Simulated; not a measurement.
Input:
A basis named .json is the Basis Set Exchange file of that set.

Input:
```yaml
crystal:
  periodic: [false, false, false]
  atoms:
    - {symbol: C, position_ang: [-0.47162423, 0.09897286, 0.04953549]}
    - {symbol: N, position_ang: [0.72987879, -0.15316896, -0.07666040]}
    - {symbol: H, position_ang: [-1.32838249, -0.67059574, 0.14103533]}
    - {symbol: H, position_ang: [-0.95102367, 1.14894128, 0.09837455]}
basis:
  gaussian:
    orbitals: cc-pVTZ
    fitting: {mean_field: def2-universal-jkfit, correlation: cc-pVTZ-RIFIT.json}
total_charge: -1
magnetization: {spin_polarized: false}
correlation: {method: mp2, electrons: outside_noble_gas}
```

**Question.** Which total energy does the run end on?

**Answer.** -93.79035 Eh (RI-MP2/cc-pVTZ). The basis has 88 functions.
